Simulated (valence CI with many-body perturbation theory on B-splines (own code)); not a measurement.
# Energy levels of Bh101+

Calculated by configuration interaction combined with many-body perturbation theory (CI+MBPT): four valence electrons over a frozen Dirac-Fock core [He], a basis of 11 s, 11 p, 10 d, 8 f, 5 g, 2 h functions for each j, with the one-electron correlation potential Σ1, the two-electron term Σ2, the three-electron term Σ3, Breit, model QED; selected CI, second order for the rest, scaled by the run's own slope (own B-spline code, finite nucleus).

The last digits are not significant, and no measured levels were compared; by estimate large intervals hold to a few tenths of a per cent, small ones and those within an open d or f shell to about a per cent. Among the levels kept, up to 1400 cm⁻¹ of a level comes from second order outside the variational space, and about a tenth of that is noise between levels of different J, which matters for small intervals.

Levels 91 to 117 of 117, with energies above the lowest level, (2s^2 2p1/2^2) J=0. "Leading %" is the weight of the configuration and term that name the level; weights of strongly mixed levels are sums over their largest components and can fall short. In the jj column 3d3/2^4 stands for four electrons in 3d with j = 3/2. Lifetimes count E1, E2, E3, M1 and M2 decay at the calculated energies, and are blank where another channel may lead or the interval is too uncertain; long ones can be off by a factor of two.

| No. | Configuration | Term | J | E (Ry) | Leading % | Lifetime | Leading jj | Second component |
| --- | --- | --- | --- | --- | --- | --- | --- | --- |
| 91 | 2s 2p2 4f | 3F° | 4 | 2770.0 | 41 | 646 as | 2s 2p1/2^2 4f7/2 (100 %) | 16 % 2s 2p2 4f 5D° |
| 92 | 2s 2p2 4f | 3F° | 3 | 2770.1 | 27 | 644 as | 2s 2p1/2^2 4f7/2 (100 %) | 21 % 2s 2p2 4f 3G° |
| 93 | 2s2 2p 3p | 3D | 3 | 2811.4 | 99 | 7.17 fs | 2s^2 2p3/2 3p3/2 (99 %) |  |
| 94 | 2s2 2p 3p | 1P | 1 | 2811.6 | 55 | 7.14 fs | 2s^2 2p3/2 3p3/2 (99 %) | 37 % 2s2 2p 3p 3S |
| 95 | 2s2 2p 3p | 3P | 2 | 2815.3 | 66 | 7.08 fs | 2s^2 2p3/2 3p3/2 (99 %) | 33 % 2s2 2p 3p 1D |
| 96 | 2s2 2p 3p | 1S | 0 | 2818.9 | 66 | 5.99 fs | 2s^2 2p3/2 3p3/2 (99 %) | 33 % 2s2 2p 3p 3P |
| 97 | 2s2 2p 3d | 3D° | 2 | 2821.8 | 52 | 114 as | 2s^2 2p3/2 3d3/2 (99 %) | 21 % 2s2 2p 3d 1D° |
| 98 | 2s2 2p 3d | 3F° | 3 | 2822.5 | 53 | 122 as | 2s^2 2p3/2 3d3/2 (99 %) | 38 % 2s2 2p 3d 1F° |
| 99 | 2s2 2p 3d | 3P° | 1 | 2823.2 | 53 | 101 as | 2s^2 2p3/2 3d3/2 (99 %) | 39 % 2s2 2p 3d 3D° |
| 100 | 2s2 2p 3d | 3P° | 0 | 2824.4 | 98 | 126 as | 2s^2 2p3/2 3d3/2 (98 %) |  |
| 101 | 2s 2p2 3p | 5D° | 3 | 2837.7 | 49 | 5.70 fs | 2s 2p1/2 2p3/2 3p3/2 (100 %) | 33 % 2s 2p2 3p 5P° |
| 102 | 2s 2p2 3p | 3P° | 1 | 2839.1 | 28 | 977 as | 2s 2p1/2 2p3/2 3p3/2 (100 %) | 26 % 2s 2p2 3p 5P° |
| 103 | 2s 2p2 3p | 3F° | 4 | 2840.2 | 66 | 9.16 fs | 2s 2p1/2 2p3/2 3p3/2 (100 %) | 34 % 2s 2p2 3p 5D° |
| 104 | 2s 2p2 3p | 3D° | 2 | 2840.7 | 45 | 1.06 fs | 2s 2p1/2 2p3/2 3p3/2 (100 %) | 16 % 2s 2p2 3p 5P° |
| 105 | 2s 2p2 3p | 3P° | 2 | 2842.6 | 47 | 1.03 fs | 2s 2p1/2 2p3/2 3p3/2 (100 %) | 19 % 2s 2p2 3p 5S° |
| 106 | 2s 2p2 3p | 3P° | 0 | 2842.9 | 77 | 669 as | 2s 2p1/2 2p3/2 3p3/2 (100 %) | 14 % 2s 2p2 3p 5D° |
| 107 | 2s 2p2 3p | 3D° | 3 | 2843.9 | 57 | 1.14 fs | 2s 2p1/2 2p3/2 3p3/2 (100 %) | 24 % 2s 2p2 3p 1F° |
| 108 | 2s 2p2 3p | 1P° | 1 | 2844.5 | 43 | 567 as | 2s 2p1/2 2p3/2 3p3/2 (100 %) | 14 % 2s 2p2 3p 3D° |
| 109 | 2s 2p2 3d | 5F | 2 | 2847.5 | 42 | 343 as | 2s 2p1/2 2p3/2 3d3/2 (100 %) | 18 % 2s 2p2 3d 3P |
| 110 | 2s 2p2 3d | 5F | 3 | 2848.1 | 43 | 416 as | 2s 2p1/2 2p3/2 3d3/2 (100 %) | 21 % 2s 2p2 3d 3F |
| 111 | 2s 2p2 3d | 5D | 1 | 2848.2 | 44 | 419 as | 2s 2p1/2 2p3/2 3d3/2 (100 %) | 22 % 2s 2p2 3d 5F |
| 112 | 2s 2p2 3d | 5D | 0 | 2848.9 | 81 | 1.40 fs | 2s 2p1/2 2p3/2 3d3/2 (100 %) | 17 % 2s 2p2 3d 3P |
| 113 | 2s 2p2 3d | 3G | 4 | 2850.3 | 34 | 2.01 fs | 2s 2p1/2 2p3/2 3d3/2 (100 %) | 24 % 2s 2p2 3d 1G |
| 114 | 2s 2p2 3d | 3D | 3 | 2851.1 | 35 | 109 as | 2s 2p1/2 2p3/2 3d3/2 (100 %) | 27 % 2s 2p2 3d 3F |
| 115 | 2s 2p2 3p | 3D° | 3 | 2851.6 | 47 | 697 as | 2s 2p1/2 2p3/2 3p3/2 (100 %) | 32 % 2s 2p2 3p 3F° |
| 116 | 2s 2p2 3p | 3D° | 2 | 2851.9 | 37 | 590 as | 2s 2p1/2 2p3/2 3p3/2 (100 %) | 29 % 2s 2p2 3p 3P° |
| 117 | 2s 2p2 3d | 3D | 2 | 2852.0 | 36 | 101 as | 2s 2p1/2 2p3/2 3d3/2 (100 %) | 16 % 2s 2p2 3d 3P |

Timing: the run behind this took 98 s of wall time on one thread of Arm Neoverse V1. The host was shared, so the time is rough.
